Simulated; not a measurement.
Values are calculated unless marked as measured or tabulated.
Species: the mendelevium ion Md75+. Configuration: [Ar] 3d8. Code: a radial shooting solver on a logarithmic mesh with Libxc functionals. Model: scalar-relativistic Kohn-Sham, r2SCAN, spin-polarised, spherical densities, finite nucleus; open shells are filled with parallel spins first (spin-orbit coupling, left out, can overturn this in heavy ions); meta-GGA in the generalised Kohn-Sham scheme; Fermi nuclear charge, rms radius 5.89 fm (estimated from 0.836 A^(1/3) + 0.57 fm).

Radial electron density D(r) = 4 pi r^2 rho(r):

r (bohr),D(r) (e/bohr),spin D(r)
0.001054,38.67,-0.000561
0.001308,49.26,-0.000706
0.001624,61.91,-0.000874
0.001999,75.97,-0.00105
0.002481,92.15,-0.00125
0.003079,109.1,-0.00143
0.003821,125.4,-0.00157
0.004743,139.0,-0.00160
0.005839,147.6,-0.00138
0.007247,150.0,-0.000468
0.008995,145.4,0.00248
0.01116,136.4,0.0114
0.01385,128.7,0.0374
0.0172,129.9,0.109
0.02117,144.4,0.286
0.02628,169.8,0.725
0.03261,191.4,1.69
0.04047,191.5,3.59
0.05023,166.8,6.81
0.06234,138.2,11.3
0.07676,132.8,15.8
0.09526,148.1,18.4
0.1182,148.1,16.8
0.1467,108.4,11.3
0.1821,52.23,5.29
0.226,15.20,1.56
0.2783,2.619,0.284
0.3454,0.2065,0.0243
0.4286,0.006735,0.000881

D(r) has 3 maxima, at r = 0.00696, 0.0365, 0.107 bohr, and minima at 0.0151, 0.0720 bohr, inside which lie 1.83, 11.00 electrons.

Cost: the run behind this took 0.18 s of wall time on one thread (processor not recorded).
